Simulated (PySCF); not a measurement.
**Levels of Fm⁶³⁺ from EOM-EA-GCCSD**

Reference: closed-shell Fm⁶⁴⁺, [Kr]; one electron is added. Calculated with PySCF 2.14, two-component X2C-1e with screened spin-orbit coupling, an even-tempered Gaussian basis (18 s from 5.2 bohr⁻², ratio 2.6; 16 p from 6.7 bohr⁻², ratio 2.6; 11 d from 6.7 bohr⁻², ratio 2.6; 5 f from 6.9 bohr⁻², ratio 2.8); frozen [Ar] 3d10; the 112 highest virtual spinors dropped; of the others 74 kept and the rest restored at second order. No Breit or QED terms. Binding energies in eV.

| level | Koopmans | second order | EOM-CCSD |
| --- | --- | --- | --- |
| 4d3/2 | 4245.5 | 4247.4 | 4247.3 |
| 4d5/2 | 4150.8 | 4152.5 | 4152.4 |

For comparison, the ionisation energy of Fm⁶³⁺ is 4245 ± 19 eV (theoretical estimate listed by NIST; NIST Atomic Spectra Database, ionization energies).

Cost: the PySCF run behind this took 8.3 s on one thread of Arm Neoverse V2. The host was shared, so the time is rough. Work shared with other runs, such as the integrals, isn't counted.
